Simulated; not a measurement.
Ti(C5H4CF3)Cl3 (C₆H₄Cl₃F₃Ti). Charge 0, multiplicity 1. Geometry PBE-D4/def2-SVP, basis def2-TZVP.

```csv
run,HOMO (eV),LUMO (eV)
A,-7.01,-4.06
B,-7.28,-4.07
C,-8.16,-3.23
D,-10.72,-1.22
E,-10.54,0.77
F,-7.71,-3.74
```

LC-ωPBE has ω = 0.4 bohr⁻¹. Single mean-field runs in def2-TZVP are fitted with def2-universal-jkfit.

**Question.** The runs used HF, LC-ωPBE, PBE, PBE0, r2SCAN, r2SCANh. Estimate which is which.

**Answer.** A PBE (0 % exact exchange); B r2SCAN (0 % exact exchange); C PBE0 (25 % exact exchange); D LC-ωPBE (range-separated); E HF (100 % exact exchange); F r2SCANh (10 % exact exchange). Exact exchange lowers occupied and raises empty levels; among semilocal functionals meta-GGAs tend to open the gap a little, and such runs are hard to tell apart. The gap grows from 2.94 eV (PBE) to 11.32 eV (HF).

Cost: 6 timed runs behind this (inputs of 17 atoms) took 1.8 to 3.3 s of wall time each (median 2.8 s), on one NVIDIA H100 GPU, with 2 threads of AMD EPYC 7R13. The hosts and some GPUs were shared with other jobs. The program was a development build.
